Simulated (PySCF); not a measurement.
## Correlation energy of Es⁸⁵⁺ (einsteinium, charge +85)

[Ne] 3s2 3p2, high-spin 3P determinant. All numbers are calculated (PySCF 2.14, the spin-free X2C one-electron Hamiltonian (Gaussian nucleus), in an even-tempered Gaussian basis (16 s from 32 bohr⁻², ratio 2.5; 13 p from 42 bohr⁻², ratio 2.5; 4 d from 160 bohr⁻², ratio 2.7; 4 f from 240 bohr⁻², ratio 2.7)). Frozen: 1s2; 12 electrons correlated; the 18 highest virtual orbitals of each spin left out.

```
  level  correlation energy (mhartree)
   CCSD                        -579.72
    (T)                          -0.18
CCSD(T)                        -579.90
```

Diagnostics: T1 = 9.5e-05, D1 = 0.0004, largest double amplitude 0.014.

Spin-orbit coupling is strong in this species (close to jj coupling), so the high-spin LS determinant is a model state, not a physical level.

Cost of the coupled-cluster step: roughly 40 core-seconds, for 12 correlated electrons.

At this charge the one-electron X2C treatment keeps the bare 1/r₁₂, with no two-electron picture change or Breit term. The effect here is smaller than on the frozen 1s shell; and a scalar Hamiltonian misses the large spin-orbit splitting of the p shells, which matters for ns² → np² pairs.

Spin-orbit coupling is strong in this species, so the high-spin LS determinant is a model state.
